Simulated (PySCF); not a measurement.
Start geometry of In(OMe2)H3 (`[H][In]([H])([H])<-[O](C)C`) from GFN2-xTB (Å):
```
atom  x, y, z in Å
In1    0.263   -0.425   -1.995
O2     0.190   -0.366    0.365
C3    -1.147   -0.480    0.900
C4     1.040    0.731    0.906
H5    -1.579   -1.325    0.384
H6    -1.684    0.454    0.759
H7    -0.991   -0.688    2.001
H8     0.469    1.693    0.740
H9     1.094    0.586    2.047
H10    1.891    0.737    0.428
H11    1.860   -0.339   -2.179
H12   -0.624    1.132   -2.098
H13   -0.751   -1.762   -2.235
```

Problem. What comes out of this run: PBE0-D3(BJ)/def2-SVP geometry optimisation, gas phase, def2 core potentials past Kr (PySCF 2.14.0)?

Solution. 
```
atom  x, y, z in Å
In1    0.2095   -0.3732   -2.0827
O2     0.1211   -0.2127    0.2909
C3    -1.1081   -0.4399    0.9399
C4     0.9502    0.7242    0.9380
H5    -1.6446   -1.2102    0.3710
H6    -1.7182    0.4802    0.9741
H7    -0.9377   -0.8005    1.9689
H8     0.4765    1.7214    0.9718
H9     1.1736    0.3934    1.9670
H10    1.8865    0.7865    0.3683
H11    1.9476   -0.3587   -2.1532
H12   -0.6551    1.1106   -2.3876
H13   -0.6706   -1.8732   -2.1443
```

The energy falls by 72.8 kJ/mol over 12 energy and gradient evaluations, the largest force component goes from 0.1546 to 2.7e-04 Eh/bohr, and the atoms move by 0.169 Å rms after alignment. The bond that changes most is In1–H11 (ends: indium bonded to O and 3 H; hydrogen on indium), which lengthens by 0.130 Å. Bonds longer at the end by more than 0.005 Å: 6 of 12; shorter: 6. Among the angles that change most is H11–In1–H13, from 128.3° to 120.7°. Among the dihedrals that turn most is In1–O2–C4–H9, from -171° to -153°. Rotational constants go from 7694, 1857, 1584 to 8250, 1755, 1523 MHz. The orientation of the end geometry is arbitrary; only internal coordinates are fixed.

The run used 113 basis functions and 70 SCF cycles in all. Hardware: one thread, AMD EPYC 7R13 (x86_64), shared host. Cost: 51 s, 0.47 GiB resident at most.

PBE0-D3(BJ)/def2-SVP frequencies: not computed here.
